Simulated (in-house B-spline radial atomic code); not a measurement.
Orbital energies and mean radii along the 75-electron series, configuration [Xe] 4f14 5d7. The effective charge is n√(-2ε), a non-relativistic measure. Computed with an all-electron radial atomic-structure program (B-spline basis): non-relativistic Hartree-Fock, average of the configuration, point nuclei.

For ions that NIST doesn't list, the configuration is carried over from the isoelectronic series.

This level leaves out relativity, spin-orbit splitting included, which matters for heavy ions.

| ion | Z | energy of 3d (Eh) | mean radius of 3d (bohr) | energy of 5p (Eh) | mean radius of 5p (bohr) | energy of 5s (Eh) | mean radius of 5s (bohr) | effective charge of 3d |
| --- | --- | --- | --- | --- | --- | --- | --- | --- |
| Cf23+ | 98 | -183.09 | 0.13056 | -27.932 | 0.66764 | -30.448 | 0.6517 | 57.408 |
| Es24+ | 99 | ? | ? | ? | ? | ? | ? | ? |
| Fm25+ | 100 | -195.7 | 0.12745 | -31.323 | 0.64226 | -33.967 | 0.62833 | 59.352 |
| Md26+ | 101 | -202.18 | 0.12595 | -33.081 | 0.63033 | -35.789 | 0.61729 | 60.326 |
| No27+ | 102 | -208.77 | 0.12448 | -34.881 | 0.61886 | -37.653 | 0.60666 | 61.301 |
| Lr28+ | 103 | ? | ? | ? | ? | ? | ? | ? |
| Rf29+ | 104 | -222.29 | 0.12165 | -38.605 | 0.59721 | -41.505 | 0.58652 | 63.255 |
| Db30+ | 105 | -229.22 | 0.12028 | -40.529 | 0.58698 | -43.494 | 0.57697 | 64.234 |
| Sg31+ | 106 | -236.27 | 0.11894 | -42.495 | 0.57711 | -45.523 | 0.56774 | 65.213 |
| Bh32+ | 107 | -243.42 | 0.11763 | -44.501 | 0.56759 | -47.594 | 0.55882 | 66.194 |
| Hs33+ | 108 | -250.7 | 0.11635 | -46.549 | 0.5584 | -49.706 | 0.55018 | 67.175 |
| Mt34+ | 109 | -258.08 | 0.11509 | -48.638 | 0.54951 | -51.859 | 0.54182 | 68.158 |
| Ds35+ | 110 | -265.58 | 0.11386 | -50.768 | 0.54092 | -54.053 | 0.53372 | 69.141 |
| Rg36+ | 111 | -273.19 | 0.11266 | -52.939 | 0.53261 | -56.288 | 0.52587 | 70.125 |
| Cn37+ | 112 | -280.92 | 0.11148 | -55.151 | 0.52455 | -58.564 | 0.51826 | 71.109 |
| Fl39+ | 114 | ? | ? | ? | ? | ? | ? | ? |
| Mc40+ | 115 | -304.77 | 0.10809 | -62.032 | 0.50186 | -65.638 | 0.49674 | 74.066 |
| Lv41+ | 116 | -312.94 | 0.107 | -64.407 | 0.49475 | -68.077 | 0.48997 | 75.053 |
| Ts42+ | 117 | -321.23 | 0.10593 | -66.823 | 0.48784 | -70.557 | 0.48339 | 76.04 |
| Og43+ | 118 | -329.63 | 0.10489 | -69.28 | 0.48113 | -73.078 | 0.477 | 77.028 |

Fill in the row of Es24+.

energy of 3d (Eh): -189.34; mean radius of 3d (bohr): 0.12899; energy of 5p (Eh): -29.607; mean radius of 5p (bohr): 0.65468; energy of 5s (Eh): -32.186; mean radius of 5s (bohr): 0.63978; effective charge of 3d: 58.379.

Fill in the row of Lr28+.

energy of 3d (Eh): -215.47; mean radius of 3d (bohr): 0.12305; energy of 5p (Eh): -36.722; mean radius of 5p (bohr): 0.60783; energy of 5s (Eh): -39.559; mean radius of 5s (bohr): 0.59641; effective charge of 3d: 62.278.

Fill in the row of Fl39+.

energy of 3d (Eh): -296.7; mean radius of 3d (bohr): 0.1092; energy of 5p (Eh): -59.697; mean radius of 5p (bohr): 0.5092; energy of 5s (Eh): -63.239; mean radius of 5s (bohr): 0.5037; effective charge of 3d: 73.08.

How does the screening of 3d change?

Z less the effective charge goes from 40.59 at Z = 98 to 40.97 at Z = 118.

Time and hardware: 20 timed runs behind this took 0.07 to 0.18 s of wall time each (median 0.11 s), on one thread (processor not recorded).
